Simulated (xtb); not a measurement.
xtb was given this input:
```
$ xtb mol.xyz --gfn 0 --uhf 1 --alpb water --json

# file mol.xyz
6

C     -0.15895887    -1.79696753     0.01837023
C     -0.04522191    -0.51121592     0.00522611
C      0.07111146     0.80388707    -0.00821806
H     -1.12145639    -2.29501249     0.00644536
H      0.70119490    -2.45587860     0.04212256
N      0.17409677     1.96809562    -0.02011966
```

Q: What partial charges in atom order does GFN0-xTB with ALPB(water) (xtb) give?

A: C1 -0.54, C2 -0.05, C3 0.69, H4 0.40, H5 0.40, N6 -0.90

Q: Predict the total energy from GFN0-xTB with ALPB(water).

A: -10.2942 Eh
